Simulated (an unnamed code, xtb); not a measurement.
PBE against B3LYP (VWN5) for C2H8OSi (SMILES CO[SiH2]C), multiplicity 1. Each level is taken at its own relaxed geometries (xtb for GFN2-xTB; the unnamed code for the rest; where no basis is named, def2-TZVP; DFT functionals carry a dispersion term only where D3 is named).

The structure compared is the lowest at B3LYP (VWN5) among those that both levels reach and that pass the checks made (modes over 15 cm⁻¹, clear bonding, no singlet with degenerate open orbitals and, where defined, T1 under 0.022 for singlets or 0.03 for open shells and <S²> within 0.1 of the pure value). Its geometry at B3LYP (VWN5):

```xyz
12

C      0.4764     1.1773    -1.7395
O     -0.0290     0.1226    -0.9388
Si     0.1044     0.0558     0.7050
C     -0.7149    -1.5181     1.2727
H      0.2433     0.9552    -2.7815
H      1.5631     1.2714    -1.6380
H      0.0158     2.1357    -1.4761
H      1.5404     0.0851     1.0990
H     -0.5457     1.2487     1.3155
H     -0.2304    -2.3917     0.8320
H     -0.6540    -1.6084     2.3603
H     -1.7694    -1.5336     0.9895
```
Charge 0, spin multiplicity 1.

| quantity | GFN2-xTB | PBE | B3LYP (VWN5) | PBE − B3LYP (VWN5) |
|---|---|---|---|---|
| CO[SiH2]C (C1) above CO[SiH2]C (Cs) [another conformation, C–O–Si–C torsions 70° against 180°] (kcal/mol) | 0.9 | 0.6 | 0.7 | -0.1 |
| mean C–H bond (Å) | 1.089 | 1.101 | 1.093 | +0.008 |
| mean C–Si bond (Å) | 1.887 | 1.867 | 1.863 | +0.004 |
| mean O–C bond (Å) | 1.393 | 1.424 | 1.417 | +0.006 |
| mean O–Si bond (Å) | 1.624 | 1.665 | 1.651 | +0.014 |
| mean Si–H bond (Å) | 1.470 | 1.503 | 1.489 | +0.014 |
| highest mode (cm⁻¹) | 3058 | 3065 | 3107 | -43 |
| harmonic zero-point energy (kcal/mol) | 58.92 | 58.35 | 60.02 | -1.68 |

Energy differences are electronic, without zero-point terms. The ab initio and DFT runs are restricted. Only some starts were tried; other isomers or loose complexes may lie lower. Modes are matched by rank, not by symmetry. 

B3LYP (VWN5) is itself an approximate functional, so these are differences between two approximations. Differences are taken before rounding.
Bonds are judged by distance (1.2 times the sum of covalent radii, 1.32 for bridging hydrogen, 1.5 where pieces are held stiffly; atoms across a flat four-ring of two O, N, S or halogen bridges, and doubly bridged s-block atoms, are not joined).
